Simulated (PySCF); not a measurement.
Two species compared at the same levels of theory.

First species: C₅H₁₄OP₂.
Geometry (GFN2-xTB, Å), atoms numbered from 1 in this order:
```xyz
22
C5H14OP2 angstrom
C     -2.023    1.750    0.088
C     -1.805    0.357   -0.488
P     -1.310   -0.876    0.815
C     -1.046   -2.319   -0.304
C      0.485   -0.389    1.037
P      1.425    0.213   -0.412
C      3.085    0.592    0.254
O      1.464   -0.660   -1.588
H     -1.114    2.128    0.553
H     -2.804    1.728    0.845
H     -2.320    2.445   -0.696
H     -2.741   -0.009   -0.920
H     -1.046    0.365   -1.278
H     -0.651   -3.150    0.278
H     -2.008   -2.617   -0.720
H     -0.354   -2.068   -1.105
H      1.011   -1.283    1.395
H      0.547    0.369    1.822
H      0.920    1.486   -0.670
H      3.671    1.022   -0.557
H      3.554   -0.344    0.558
H      3.048    1.280    1.092
```

Second species: C₆H₁₀F₂Si₂.
Structure used (GFN2-xTB), in Å, numbered top down from 1:
```xyz
20
C6H10F2Si2 angstrom
C      4.6397   -0.5291   -1.0564
C      3.4619   -0.7659   -1.0007
Si     1.6502   -1.1413   -0.9313
Si     0.6768    0.4791    0.4042
C     -0.7640    1.5128   -0.3490
C     -1.7958    0.6997    0.4505
C     -2.5277   -0.2641   -0.4612
F     -1.6580   -1.0936   -1.1012
F     -3.3628   -1.0771    0.2346
C     -0.8652   -0.0442    1.4247
H      5.6708   -0.3223   -1.1036
H      1.5338   -2.4960   -0.3735
H      1.1856   -1.1521   -2.3240
H      1.5560    1.3516    1.2039
H     -0.7732    2.5610   -0.0593
H     -0.9281    1.4707   -1.4245
H     -2.5574    1.3075    0.9461
H     -3.1284    0.2389   -1.2359
H     -1.0998   -1.1031    1.5091
H     -0.9194    0.3783    2.4253
```

Levels: PBE0/pcSseg-1 for dipole moment, HOMO energy, LUMO energy and HOMO–LUMO gap; GFN2-xTB for rotational constant A and rotational constant C. Geometries: GFN2-xTB. Each structure is a single optimised conformer of the isolated species, non-relativistic unless stated. Electronic properties by PySCF.

The conformers computed, where there is a choice (atom-mapped SMILES and torsion angles):
- `[CH3:1][CH2:2][P:3]([CH3:4])[CH2:5][P@@H:6]([CH3:7])=[O:8]`: C1–C2–P3–C4 -176°, C2–P3–C5–P6 -34°, P3–C5–P6–C7 179°
- `[CH:1]#[C:2][SiH2:3][Si@H:4]1[CH2:5][C@@H:6]([CH:7]([F:8])[F:9])[CH2:10]1`: C2–Si3–Si4–C5 124°, C5–C6–C7–F8 57°

Question: Which has the higher LUMO energy?

Answer: The first: 0.76 eV against -0.69 eV, a difference of 1.45 eV.

Question: Which of the two has the higher HOMO–LUMO gap, and by how much?

Answer: The first: 7.25 eV against 6.98 eV, a difference of 0.27 eV.

Question: Which has the higher dipole moment?

Answer: The first: 2.88 D against 2.08 D, a difference of 0.80 D.

Question: Which of the two has the higher rotational constant C, and by how much?

Answer: The first: 0.817 GHz against 0.441 GHz, a difference of 0.376 GHz.

Question: Which of the two has the higher HOMO energy, and by how much?

Answer: The first: -6.49 eV against -7.67 eV, a difference of 1.18 eV.

Question: Which of the two has the higher rotational constant A, and by how much?

Answer: The second: 2.145 GHz against 1.923 GHz, a difference of 0.222 GHz.

On the first: In atomic units the dipole is 1.13 e·bohr (1 au = 2.5417 D).

On the second: A dipole of 2.08 D is allowed in C1, and pure rotational transitions are dipole-allowed. The dipole matches unit charges of opposite sign 0.43 Å apart (1 e·Å = 4.8032 D).

Timing: of two timed runs behind this (PBE0/pcSseg-1 NMR shielding; inputs of 20 to 22 atoms), the shorter took 53 s of wall time and the longer 1.8 min, on one thread of Arm Neoverse N1 or Arm Neoverse V1. The hosts were shared with other jobs, which can slow a run.
